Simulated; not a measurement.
Ideal-gas functions of CH₄S₂Si, SMILES `C[SiH]1SS1` at 800 K and 1 bar, from a frequency run at PBE0-D4/def2-TZVP.

Molar mass 108.26 g/mol, point group Cs (symmetry number 1), electronic degeneracy 1, moments of inertia 94.091, 174.761, 232.271 u Å². Harmonic wavenumbers (cm⁻¹, unscaled): 143, 168, 206, 431, 464, 587, 606, 696, 770, 789, 908, 1273, 1439, 1440, 2256, 3052, 3134, 3159.

Use S(trans) = R[1.5 ln M + 2.5 ln T − 1.1517]; rotational temperatures θ = 24.2544 K / I; S(rot) = R[ln(√π/σ · √(T³/θAθBθC)) + 1.5]; for each mode x = 1.438777 ν̃/T, S = R[x/(eˣ − 1) − ln(1 − e⁻ˣ)] and H = RT x/(eˣ − 1); 1 cm⁻¹ = 0.0119627 kJ/mol; R = 8.31446 J/(mol·K).

Task: By hand: the entropy, in J/(mol·K).

Result: Translation 187.8. Rotation: θ = 0.2578, 0.1388, 0.1044 K, giving 123.8. Vibration, mode by mode: 19.63, 18.30, 16.62, 10.64, 10.06, 8.24, 8.00, 6.97, 6.24, 6.07, 5.10, 3.03, 2.40, 2.40, 0.74, 0.22, 0.20, 0.19, in all 125.0. Electronic 0.0. Sum 436.6 J/(mol·K).

Task: By hand: H − E and G − E in kJ/mol, counted from the electronic energy.

Result: Zero-point energy ½ × 21521 × 0.0119627 = 128.7; thermal vibration 50.6; translation, rotation and pV give 4 RT = 26.6. H − E = 205.9 kJ/mol, and G − E = 205.9 − 800 × 436.6/1000 = -143.4 kJ/mol.

Vibration gives 29 % of the entropy, 19.6 J/(mol·K) of it from the mode under 150 cm⁻¹: soft modes count most, and the harmonic formula is weakest for them.

Wall times of runs on this molecule (8 atoms): PBE0-D4/def2-TZVP relaxation, 23 s; PBE0-D4/def2-TZVP vibrational analysis, 1.9 min. They ran on 2 threads of Arm Neoverse V2. The hosts were shared, and the program was a development build.
